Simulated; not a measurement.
Start from `S=C[CH2][GeH3]` and change one atom or group to get `C[Se]CC=S`.

PBE0-D4/def2-TZVP geometries, multiplicity 1. Each molecule was computed in one conformer, which needn't be the lowest.

Scalar relativity is left out up to krypton.

```json
{"property": "HOMO energy (ωB97M-V/def2-TZVPP) / eV", "`S=C[CH2][GeH3]`": "-8.61"}
{"property": "size of the dipole moment (PBE/def2-TZVPP) / D", "`S=C[CH2][GeH3]`": "2.69"}
{"property": "HOMO–LUMO gap (B3LYP/def2-TZVPP) / eV", "`S=C[CH2][GeH3]`": "3.88"}
{"property": "HOMO–LUMO gap (PBE0/def2-TZVPP) / eV", "`S=C[CH2][GeH3]`": "4.30"}
{"property": "LUMO energy (PBE/def2-TZVPP) / eV", "`S=C[CH2][GeH3]`": "-2.98"}
{"property": "LUMO energy (ωB97M-V/def2-TZVPP) / eV", "`S=C[CH2][GeH3]`": "0.01"}
```

Task: Give the same properties after the change, and the shifts. (An estimate is asked.)

Result: The calculation gave: 
| property | `C[Se]CC=S` | shift |
| --- | --- | --- |
| HOMO energy (ωB97M-V/def2-TZVPP) / eV | -8.61 | 0.00 |
| size of the dipole moment (PBE/def2-TZVPP) / D | 1.82 | -0.87 |
| HOMO–LUMO gap (B3LYP/def2-TZVPP) / eV | 3.79 | -0.09 |
| HOMO–LUMO gap (PBE0/def2-TZVPP) / eV | 4.19 | -0.11 |
| LUMO energy (PBE/def2-TZVPP) / eV | -3.06 | -0.08 |
| LUMO energy (ωB97M-V/def2-TZVPP) / eV | -0.16 | -0.17 |

Dipoles are sizes alone; their direction can turn.

B3LYP here is the variant with VWN-RPA as its local correlation; programs differ in this.

Spin–orbit coupling is left out; it splits and shifts lone-pair levels of the heavy atoms by tenths of an eV.

Positive LUMOs are unbound, so they and the gaps depend on the basis.

Wall-clock times of runs on species here (10 to 11 atoms): PBE0-D4/def2-TZVPP single point (2 runs), 4.8 to 5.5 s each; B97M-V/def2-TZVPP single point, 5.5 s; wB97M-V/def2-TZVPP single point (2 runs), 18 to 19 s each; PBE0-D4/def2-TZVP relaxation (2 runs), 41 to 55 s each; PBE0-D4/def2-TZVP vibrational analysis, 2 min. They ran on 4 threads of Arm Neoverse N1 or Arm Neoverse V1 (where recorded). Some hosts were shared with other jobs. The program was a development build.
